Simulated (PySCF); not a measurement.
## [Eu(CO3)]+ at several levels of theory

Computed with PySCF 2.14.0 (density fitting, no spin-orbit coupling) at the geometry relaxed with PBE0:

```xyz
5
[Eu(CO3)]+ (singlet in the valence; each metal's 4f electrons, 6 of them, lie in its core potential, out of spins and levels)
Eu    0.0000    0.0000   -0.4474
O     1.0990    0.0000    1.2690
O    -1.0990    0.0000    1.2690
C     0.0000    0.0000    2.1017
O     0.0000    0.0000    3.2752
```

```json
{"level": "PBE0", "basis": "Eu lcecp-1-SVP with ECP52, O def2-SVP, C def2-SVP", "state": "singlet", "HOMO (eV)": "-12.49", "gap (eV)": "4.43", "charge on Eu1 (e)": "1.49", "population of f-type functions on Eu1 (polarisation alone where 4f lies in the core)": "0.09", "dipole about the centre of mass (D)": "10.79", "largest force component (eV/Å)": "0.01"}
{"level": "PBE0", "basis": "Eu lcecp-1-TZVP with ECP52, O def2-TZVP, C def2-TZVP", "state": "singlet", "HOMO (eV)": "-12.44", "gap (eV)": "4.46", "charge on Eu1 (e)": "1.71", "population of f-type functions on Eu1 (polarisation alone where 4f lies in the core)": "0.08", "dipole about the centre of mass (D)": "10.98", "largest force component (eV/Å)": "0.43"}
```

In the lcecp rows the 4f levels are missing from HOMO and gap, and the state counts the valence alone.

Charges are Mulliken's, which hang on the basis. The relaxation used the grid (50, 194), these runs (75, 302) or, all-electron (x2c bases, spin-free X2C Hamiltonian), (99, 590).

Question: A further run in the first row's basis gives HOMO (eV) -10.86, gap (eV) 2.17, charge on Eu1 (e) 1.36, population of f-type functions on Eu1 (polarisation alone where 4f lies in the core) 0.08, dipole about the centre of mass (D) 9.79, largest force component (eV/Å) 1.75. Which level was it?
A. wB97X
B. revPBE

Answer: B. The others give HOMO -14.77 eV (wB97X).

In the first row's basis the gap widens with exact exchange: 2.2 eV for revPBE (none); 4.4 eV for PBE0 (a fixed share); 8.9 eV for wB97X (rising or full at long range).

An lcecp potential fixes the number of 4f electrons, so in runs with it no electron can move into or out of that shell.

One of the runs behind this, made with PySCF (5 atoms in its input), took 4.7 s of wall time on 2 threads of Arm Neoverse V1. The host was shared, so the time is rough.
